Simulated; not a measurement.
Ionisation ladder of iron, from Fe I to Fe XXII. Each ion is in the ground configuration listed by NIST, and IE = E(next ion) - E(this ion). Method: scalar-relativistic Kohn-Sham, PBEsol, spin-polarised, spherical densities, finite nucleus; open shells are filled with parallel spins first; Fermi nuclear charge, rms radius 3.7377 fm; computed with a radial shooting solver on a logarithmic mesh with Libxc functionals.

species   configuration  E (hartree)  IE, Delta-SCF (eV)  -e(HOMO) (eV)     HOMO  <r> HOMO (bohr)  IE, NIST (eV)       kind  error (eV)
Fe I       [Ar] 3d6 4s2  -1271.39415               7.791          4.866  4s down             3.10          7.902       exp.      -0.112
Fe II      [Ar] 3d6 4s1  -1271.10785              16.823         13.103    4s up             2.64         16.199       exp.      +0.623
Fe III         [Ar] 3d6  -1270.48963              31.139         23.199  3d down             1.11          30.65       exp.      +0.488
Fe IV          [Ar] 3d5  -1269.34529              55.031         45.156    3d up            0.976          54.91       exp.      +0.121
Fe V           [Ar] 3d4  -1267.32295              76.250         65.289    3d up            0.912           75.0  semi-emp.      +1.250
Fe VI          [Ar] 3d3  -1264.52081              99.477         87.552    3d up            0.860          98.99       exp.      +0.492
Fe VII         [Ar] 3d2  -1260.86510              124.51         111.71    3d up            0.818         124.97       exp.        -0.5
Fe VIII        [Ar] 3d1  -1256.28952              151.17         137.59    3d up            0.781         151.06       exp.        +0.1
Fe IX              [Ar]  -1250.73397              234.10         220.26       3p            0.759          233.6  semi-emp.        +0.5
Fe X       [Ne] 3s2 3p5  -1242.13113              262.14         248.09  3p down            0.744          262.1  semi-emp.        0.0
Fe XI      [Ne] 3s2 3p4  -1232.49765              290.33         276.30  3p down            0.730          290.9  semi-emp.        -0.6
Fe XII     [Ne] 3s2 3p3  -1221.82825              328.73         313.43    3p up            0.712            331  semi-emp.        -2.1
Fe XIII    [Ne] 3s2 3p2  -1209.74762              359.64         344.18    3p up            0.699            361  semi-emp.        -1.4
Fe XIV     [Ne] 3s2 3p1  -1196.53122              390.55         375.19    3p up            0.687            392  semi-emp.        -1.7
Fe XV          [Ne] 3s2  -1182.17892              455.42         441.29       3s            0.682          456.2       exp.        -0.8
Fe XVI         [Ne] 3s1  -1165.44249              490.47         476.16    3s up            0.672         489.31  semi-emp.        +1.2
Fe XVII            [Ne]  -1147.41810              1265.6         1219.2       2p            0.231           1263  semi-emp.        +2.9
Fe XVIII   [He] 2s2 2p5  -1100.90762              1359.5         1312.6  2p down            0.226           1358  semi-emp.        +1.7
Fe XIX     [He] 2s2 2p4  -1050.94723              1453.1         1406.7  2p down            0.223           1460  semi-emp.        -6.9
Fe XX      [He] 2s2 2p3   -997.54505              1584.2         1533.2    2p up            0.217         1575.6       exp.        +8.6
Fe XXI     [He] 2s2 2p2   -939.32826              1686.8         1635.6    2p up            0.214           1687  semi-emp.        -0.2
Fe XXII    [He] 2s2 2p1   -877.33837              1788.9         1738.3    2p up            0.210           1798  semi-emp.        -9.5

Reference values: NIST Atomic Spectra Database (exp. = measured, semi-emp. = semi-empirical, theory = theoretical value adopted there). Errors are taken from the NIST values before rounding. The ionisation energy per charge of the ion left behind rises most, in proportion, at Fe XVII ([Ne]), from 30.654 to 74.448 eV. Against the entries that are not theoretical the mean signed error is +0.2 % and the largest +3.8 %. Open shells are spherical and high-spin; term and fine-structure splittings are not resolved.

Timing: 23 timed runs behind this took 0.05 to 2.9 s of wall time each (median 0.09 s), on one thread (processor not recorded).
